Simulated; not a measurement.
Program: an electronic-structure code.

input.yaml

```yaml
crystal:
  periodic: [false, false, false]
  atoms:
    - { symbol: Cl, position_ang: [-1.535341, 1.305301, -2.448346] }
    - { symbol: Sb, position_ang: [0.661052, 0.564779, -1.793686] }
    - { symbol: "N", position_ang: [0.45538, 0.393152, 0.213431] }
    - { symbol: Ge, position_ang: [-0.151075, -1.121612, 1.075554] }
    - { symbol: H, position_ang: [1.24815, 2.179214, -1.651743] }
    - { symbol: H, position_ang: [0.297198, 1.269887, 0.706075] }
    - { symbol: H, position_ang: [-1.652797, -1.039932, 1.416536] }
    - { symbol: H, position_ang: [0.108421, -2.277457, 0.092839] }
    - { symbol: H, position_ang: [0.65731, -1.319631, 2.372141] }
basis:
  gaussian: { orbitals: def2-SVP }
hamiltonian:
  xc: pbe0
neb:
  order_check: false
  images: 7
  f_tol: 0.03
  max_iterations: 8
  spring: 0.1
  final_atoms:
    - { symbol: Cl, position_ang: [-0.67693146, 0.26352258, -2.88314023] }
    - { symbol: Sb, position_ang: [0.53235925, 1.64401103, -1.32185991] }
    - { symbol: "N", position_ang: [0.98143851, 0.29613899, 0.1187594] }
    - { symbol: Ge, position_ang: [-0.20143765, -0.85198899, 0.96082632] }
    - { symbol: H, position_ang: [-0.91591363, 2.10654396, -0.51559734] }
    - { symbol: H, position_ang: [1.92174267, -0.08032627, 0.00841227] }
    - { symbol: H, position_ang: [-1.49202286, -0.04637999, 1.17119986] }
    - { symbol: H, position_ang: [-0.48728845, -2.12154395, 0.13454041] }
  initial_path: idpp
```

Run as:

```bash
$ dft run input.yaml --threads 2 --pin off --max-ram 3072MiB --backend cpu --events-out ev --progress --plain --runs-dir out
```

Question: What does the program answer?

Answer: The input was rejected before any iteration.

```
Error: invalid value for `neb.final_atoms`: lists 8 atoms but crystal.atoms has 9 — the final endpoint must contain the same atoms in the same order
```

The PBE0/def2-SVP path search behind this (9 atoms in its input) lasted 0.04 s of wall time on 2 threads of Intel Xeon Platinum 8259CL (Skylake/Cascade Lake). The host was shared, so the time is rough. The program was a development build.
